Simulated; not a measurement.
Values are calculated unless marked as measured or tabulated.
The astatine ion At3+, configuration [Xe] 4f14 5d10 6s1 6p3 (not the ground configuration).

Code: a radial shooting solver on a logarithmic mesh with Libxc functionals. Model: Dirac Kohn-Sham, BLYP, spin-unpolarised, spherical densities, finite nucleus; open shells are shared between the two j in proportion to 2j + 1; Fermi nuclear charge, rms radius 5.5391 fm.

Energy parts (hartree):
total: -22918.0335
kinetic: 27019.8801
electron-nucleus: -58182.5675
Hartree: 8660.3531
exchange-correlation: -415.6991

Orbitals (lengths in bohr, moments of r in powers of bohr; r(90%) holds 90 % of the orbital's charge):
[
 {"orbital": "1s1/2", "occ.": "2", "eigenvalue (hartree)": "-3517.353", "<r^2>": "0.0003254", "r(90%)": "0.0281", "small-component weight": "1.06e-01"},
 {"orbital": "2s1/2", "occ.": "2", "eigenvalue (hartree)": "-638.0793", "<r^2>": "0.004856", "r(90%)": "0.100", "small-component weight": "2.46e-02"},
 {"orbital": "2p1/2", "occ.": "2", "eigenvalue (hartree)": "-614.0271", "<r^2>": "0.003394", "r(90%)": "0.0872", "small-component weight": "2.48e-02"},
 {"orbital": "2p3/2", "occ.": "4", "eigenvalue (hartree)": "-518.4636", "<r^2>": "0.004570", "r(90%)": "0.0995", "small-component weight": "2.15e-02"},
 {"orbital": "3s1/2", "occ.": "2", "eigenvalue (hartree)": "-156.5410", "<r^2>": "0.03142", "r(90%)": "0.244", "small-component weight": "8.34e-03"},
 {"orbital": "3p1/2", "occ.": "2", "eigenvalue (hartree)": "-145.5651", "<r^2>": "0.02843", "r(90%)": "0.235", "small-component weight": "8.30e-03"},
 {"orbital": "3p3/2", "occ.": "4", "eigenvalue (hartree)": "-124.0236", "<r^2>": "0.03470", "r(90%)": "0.259", "small-component weight": "7.36e-03"},
 {"orbital": "3d3/2", "occ.": "4", "eigenvalue (hartree)": "-106.0211", "<r^2>": "0.02632", "r(90%)": "0.233", "small-component weight": "7.25e-03"},
 {"orbital": "3d5/2", "occ.": "6", "eigenvalue (hartree)": "-101.4903", "<r^2>": "0.02801", "r(90%)": "0.239", "small-component weight": "7.00e-03"},
 {"orbital": "4s1/2", "occ.": "2", "eigenvalue (hartree)": "-37.74835", "<r^2>": "0.1490", "r(90%)": "0.521", "small-component weight": "2.92e-03"},
 {"orbital": "4p1/2", "occ.": "2", "eigenvalue (hartree)": "-32.91799", "<r^2>": "0.1503", "r(90%)": "0.527", "small-component weight": "2.83e-03"},
 {"orbital": "4p3/2", "occ.": "4", "eigenvalue (hartree)": "-27.53695", "<r^2>": "0.1803", "r(90%)": "0.577", "small-component weight": "2.46e-03"},
 {"orbital": "4d3/2", "occ.": "4", "eigenvalue (hartree)": "-19.67467", "<r^2>": "0.1847", "r(90%)": "0.595", "small-component weight": "2.26e-03"},
 {"orbital": "4d5/2", "occ.": "6", "eigenvalue (hartree)": "-18.67113", "<r^2>": "0.1948", "r(90%)": "0.611", "small-component weight": "2.17e-03"},
 {"orbital": "4f5/2", "occ.": "6", "eigenvalue (hartree)": "-8.42455", "<r^2>": "0.2044", "r(90%)": "0.653", "small-component weight": "1.81e-03"},
 {"orbital": "4f7/2", "occ.": "8", "eigenvalue (hartree)": "-8.18577", "<r^2>": "0.2101", "r(90%)": "0.662", "small-component weight": "1.78e-03"},
 {"orbital": "5s1/2", "occ.": "2", "eigenvalue (hartree)": "-7.98937", "<r^2>": "0.6967", "r(90%)": "1.12", "small-component weight": "8.37e-04"},
 {"orbital": "5p1/2", "occ.": "2", "eigenvalue (hartree)": "-6.25925", "<r^2>": "0.7822", "r(90%)": "1.20", "small-component weight": "7.49e-04"},
 {"orbital": "5p3/2", "occ.": "4", "eigenvalue (hartree)": "-5.15862", "<r^2>": "0.9499", "r(90%)": "1.32", "small-component weight": "6.32e-04"},
 {"orbital": "5d3/2", "occ.": "4", "eigenvalue (hartree)": "-2.68668", "<r^2>": "1.364", "r(90%)": "1.62", "small-component weight": "4.48e-04"},
 {"orbital": "5d5/2", "occ.": "6", "eigenvalue (hartree)": "-2.54013", "<r^2>": "1.453", "r(90%)": "1.67", "small-component weight": "4.23e-04"},
 {"orbital": "6s1/2", "occ.": "1", "eigenvalue (hartree)": "-1.76618", "<r^2>": "3.781", "r(90%)": "2.62", "small-component weight": "1.74e-04"},
 {"orbital": "6p1/2", "occ.": "1", "eigenvalue (hartree)": "-1.32939", "<r^2>": "4.898", "r(90%)": "3.00", "small-component weight": "1.34e-04"},
 {"orbital": "6p3/2", "occ.": "2", "eigenvalue (hartree)": "-1.17099", "<r^2>": "5.948", "r(90%)": "3.31", "small-component weight": "1.12e-04"}
]

The highest occupied level is 6p3/2 at -31.864 eV. Summed over all electrons, <r^2> = 48.21 bohr^2, which gives a Langevin (diamagnetic) susceptibility term of -38.2 x 10^-6 cm^3/mol. The density falls to 0.001 e/bohr^3 at r = 3.86 bohr. The electron density at the nucleus is 3.504e+06 e/bohr^3.

Run time: the run behind this took 0.17 s of wall time on one thread (processor not recorded).
